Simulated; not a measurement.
# Ligand exchange: C2H2ClF + InH2I → C2H2FI + InH2Cl

Species: C2H2ClF (fluorochloroethylene) `C=C(F)Cl`, singlet; InH2I `[InH2][I]`, singlet; C2H2FI `C=C(F)I`, singlet; InH2Cl `[Cl][InH2]`, singlet. The partners trade Cl for I: C–Cl and In–I bonds give way to C–I and In–Cl.

Shapes, held fixed at every level: PBE0-D4/def2-TZVP. Programs: an electronic-structure code. The zero-point and thermal change to 298 K, harmonic and unscaled (PBE0-D4/def2-TZVP), is -1.2 kJ/mol.

| level | kind | ΔH(298 K) (kJ/mol) | less CCSD(T)/def2-TZVPP |
| --- | --- | --- | --- |
| PBE-D4/def2-TZVPP | GGA | +20.5 | +4.4 |
| r2SCAN-D4/def2-TZVPP | meta-GGA | +21.6 | +5.5 |
| BHLYP-D4/def2-TZVPP | global hybrid | +23.1 | +7.0 |
| r2SCAN0-D4/def2-TZVPP | global hybrid | +26.2 | +10.1 |
| MP2/def2-SVP | perturbation theory | +34.1 | +18.0 |
| CCSD(T)/def2-SVP | coupled cluster or CI | +32.7 | +16.6 |
| CCSD/def2-SVP | coupled cluster or CI | +34.0 | +17.9 |
| CCSD(T)/def2-TZVPP | coupled cluster or CI | +16.1 | 0.0 |

The highest level, CCSD(T)/def2-TZVPP, gives ΔH(298 K) = +16.1 kJ/mol; the levels span +16.1 to +34.1. The column of differences is taken from that level and isn't an error. No measured value is set beside it here. For atoms past krypton def2 sets carry core potentials with scalar relativity. Outer-core shells of I, In are correlated, in sets that cover them unevenly. CCSD(T)/def2-TZVPP lies outside the range of all other levels here, so it shouldn't be taken on trust.

Time and hardware: 28 timed runs behind this (inputs of 4 to 6 atoms) took 0.4 to 73 s of wall time each (median 2.7 s), on 2 to 4 threads of Arm Neoverse V1 (where recorded). Of these: PBE-D4/def2-TZVPP single point (4 runs), 0.7 to 2.6 s each; PBE0-D4/def2-TZVP vibrational analysis (4 runs), 5.5 to 73 s each. Each time covers all that its run computed. Some hosts were shared, so the times are rough. The program was a development build.
